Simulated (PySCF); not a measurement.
## Potential energy of TeAt along the bond

Set-up: Te cc-pVDZ-PP with ECP28, At cc-pVDZ-PP with ECP60; scalar-relativistic core potentials (PySCF 2.14). Energies in eV from Te + At in their ground configurations at the same level. State: ²Π (doublet), unpaired electrons π ↑.

All columns are PBE0. A positive dipole means Te(−)At(+).

| R (Å) | E (eV) | μ (D) | Mulliken charge on Te (basis-dependent) | HOMO (eV) | LUMO (eV) | Mayer bond order | ⟨S²⟩ |
| --- | --- | --- | --- | --- | --- | --- | --- |
| 2.386 | -0.690 | 0.99 | -0.07 | -5.51 | -3.79 | 1.39 | 0.75 |
| 2.497 | -1.413 | 0.75 | -0.04 | -5.68 | -3.94 | 1.35 | 0.75 |
| 2.608 | -1.789 | 0.49 | -0.01 | -5.84 | -4.07 | 1.31 | 0.75 |
| 2.691 | -1.912 | 0.28 | 0.01 | -5.95 | -4.16 | 1.28 | 0.75 |
| 2.774 | -1.940 | 0.07 | 0.02 | -6.05 | -4.25 | 1.25 | 0.75 |
| 2.857 | -1.899 | -0.13 | 0.04 | -6.15 | -4.32 | 1.22 | 0.75 |
| 2.968 | -1.769 | -0.40 | 0.05 | -6.27 | -4.41 | 1.18 | 0.75 |
| 3.107 | -1.536 | -0.71 | 0.07 | -6.39 | -4.50 | 1.13 | 0.76 |
| 3.273 | -1.210 | -1.03 | 0.08 | -6.52 | -4.57 | 1.07 | 0.78 |
| 3.495 | -0.787 | -1.28 | 0.09 | -6.59 | -4.92 | 0.86 | 0.93 |

A fit through these points gives, at Re = 2.762 Å, μ = 0.11 D and dμ/dR = -2.50 D/Å; the reduced mass is 80.26 u.

**Question.** How strong is the fundamental in the double-harmonic approximation, I = 42.26·(dμ/dR)²/μred km/mol?

**Answer.** I = 42.26·(-2.50)²/80.26 = 3.29 km/mol at PBE0.

⟨S²⟩ of the unrestricted solution departs from its pure value on part of the curve, where spin states mix. Spin–orbit coupling is left out, which matters for elements this heavy, above all for dissociation energies. The state is the lowest determinant that a PBE0 search found; another state may lie lower at other levels.
